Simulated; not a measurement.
A set of 12 reactions (group exchange), with CCSD(T)/CBS values in kJ/mol:

```csv
reaction,ΔE
`OP(O)[SeH]` + `COC` → `COC[SeH]` + `OPO`,62.2
`C=[CH][GeH2][SiH3]` + `C=C` → `C=[CH][GeH2][CH]=C` + SiH₄,29.9
`[F][Zn][BH][SiH3]` + `COC` → `COB[SiH3]` + `[CH3][Zn][F]`,-222.9
`[SiH3]C=S` + `C[S][Al]([CH3])[F]` → `[CH3][Al]([F])[S][SiH3]` + `CC=S`,-111.2
`BC(=O)CCl` + `[CH3][InH2]` → `[CH3][InH][CH2]Cl` + `BC=O`,9.9
`N[SiH2][SiH](F)[SiH3]` + BH₃ → `B[SiH](F)[SiH2]N` + SiH₄,11.4
`N[BH][GeH]([OH])[F]` + `NS` → `NBN` + `[OH][GeH]([F])[SH]`,-240.5
`[SiH3][Se][GaH][Cl]` + CH₃NH₂ → `NC[Se][SiH3]` + `[Cl][GaH2]`,151.9
`CC[N](C)[Hf]([F])([F])[F]` + `BN[SiH3]` → `CBN[SiH3]` + `C[N](C)[Hf]([F])([F])[F]`,-37.1
`FB(F)S` + `CCC#CF` → `CCB(F)S` + `FC#CF`,277.9
`B[O][AlH][BH2]` + `FC[SiH2]F` → `BC(F)[SiH2]F` + `[BH2][AlH][OH]`,123.2
`[OH][AlH][SiH2]O` + CH₃SH → `[OH][AlH][CH2]S` + `O[SiH3]`,-14.2
```

Program: an electronic-structure code. Geometries: PBE0-D4/def2-TZVP. ΔE: electronic, gas phase. CBS: MP2 limit from def2 TZ/QZ plus the TZ coupled-cluster correction, frozen cores. This one scheme is used for every species. Functionals use def2-TZVPP. B3LYP here is the variant with VWN-RPA as its local correlation; programs differ in this. def2 core potentials past Kr. For Ga, Ge, Hf, In, Se outer-core shells are correlated without core-valence functions, which leaves a few kJ/mol of doubt a bond. Scalar relativity is left out up to krypton. Each species was taken in one conformer, which may not be the lowest. Close contacts that the SMILES don't draw, and that count in the energies: Cl···B 2.37 Å in `BC(=O)CCl`.

(1) Give the mean, mean absolute and largest difference (level minus CCSD(T)/CBS, kJ/mol) for: r2SCAN-D4, PBE0-D4, B3LYP-D4, PBE, B3LYP, MP2/def2-TZVPP, CCSD/def2-TZVPP, CCSD(T)/def2-TZVPP, HF/def2-QZVPP, MP2/def2-QZVPP, SCS-MP2/def2-QZVPP, HF/CBS(def2), MP2/CBS(def2), CCSD/CBS(def2). (An estimate is asked.)

The largest T1 diagnostic in the set is 0.021, for `BC=O` (customary mark 0.02).

CCSD(T)/CBS is a level of theory with its own doubt, and the functionals carry their triple-zeta basis error, so these figures describe this set and don't rank the functionals.

## Answers

(1) Computed: 
```tsv
level	mean	mean absolute	largest
r2SCAN-D4	-0.1	5.9	12.8
PBE0-D4	1.6	6.9	19.0
B3LYP-D4	1.0	4.1	10.8
PBE	1.7	9.0	-19.1
B3LYP	1.7	4.6	7.8
MP2/def2-TZVPP	-3.3	5.5	-13.6
CCSD/def2-TZVPP	-0.3	3.1	-7.4
CCSD(T)/def2-TZVPP	-0.9	2.6	-6.7
HF/def2-QZVPP	3.2	8.4	23.5
MP2/def2-QZVPP	-2.8	4.8	-12.4
SCS-MP2/def2-QZVPP	-1.3	3.8	-7.0
HF/CBS(def2)	3.2	8.4	23.7
MP2/CBS(def2)	-2.4	5.1	-11.0
CCSD/CBS(def2)	0.6	1.2	2.5
```

Wall times of runs on species here (4 to 16 atoms): PBE0-D4/def2-TZVPP single point (46 runs), 0.35 to 8.1 s each on 2 to 4 threads, plus one NVIDIA H100 GPU for 2 of the runs; r2SCAN-D4/def2-TZVPP single point (46 runs), 0.65 to 9 s each on 2 to 4 threads, plus one NVIDIA H100 GPU for 2 of the runs; PBE0-D4/def2-TZVP relaxation (46 runs), 2 s to 1.7 min each on 2 to 4 threads, plus one NVIDIA H100 GPU for 3 of the runs; PBE0-D4/def2-TZVP vibrational analysis (38 runs), 3.5 s to 3.4 min each on 2 to 4 threads, plus one NVIDIA H100 GPU for 3 of the runs. They ran on various AMD EPYC, Arm Neoverse and Intel Xeon processors (where recorded). Some hosts and some GPUs were shared, and the program was a development build.
